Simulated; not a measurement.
The numbers below are computed, except where a source is named.
Isoelectronic series with 51 electrons, each ion in its NIST ground configuration. Code: a radial shooting solver on a logarithmic mesh with Libxc functionals. Model: scalar-relativistic Kohn-Sham, PBE, spin-polarised, spherical densities, finite nucleus; open shells are filled with parallel spins first (spin-orbit coupling, left out, can overturn this in heavy ions); Fermi nuclear charge, rms radius of each element as measured or else 0.836 A^(1/3) + 0.57 fm. Total energies (hartree) and mean radii <r> (bohr) (* marks an orbital that is empty in some or all of the ions):

ion,configuration,E (hartree),5p down*,5p up*,5s down*,5s up*
Sb,[Kr] 4d10 5s2 5p3,-6481.32141,2.961,2.877,2.215,2.235
Ba5+,[Kr] 4d10 5s2 5p3,-8129.4475,1.731,1.724,1.542,1.547
Pm10+,[Kr] 4d10 4f3 5s2,-9993.3795,1.375,1.366,1.263,1.256
Dy15+,[Kr] 4d10 4f5,-12083.4271,1.138,1.133,1.061,1.057
Lu20+,[Kr] 4d10 4f5,-14407.8471,0.9629,0.9595,0.9057,0.9024
Os25+,[Kr] 4d10 4f5,-16974.5107,0.8365,0.8339,0.7899,0.7874
Tl30+,[Kr] 4d10 4f5,-19795.1232,0.7401,0.7381,0.6996,0.6977
Rn35+,[Kr] 4d10 4f5,-22883.5241,0.6637,0.6622,0.6268,0.6253
Cm45+,[Kr] 4d10 4f5,-29937.6639,0.5497,0.5486,0.5154,0.5144

Estimate the row of Pa40+ ([Kr] 4d10 4f5).

Answer. E (hartree) -26257.6707; 5p down* 0.6015; 5p up* 0.6002; 5s down* 0.5665; 5s up* 0.5653.

Timing: 10 timed runs behind this took 0.16 to 0.19 s of wall time each (median 0.17 s), on one thread (processor not recorded).
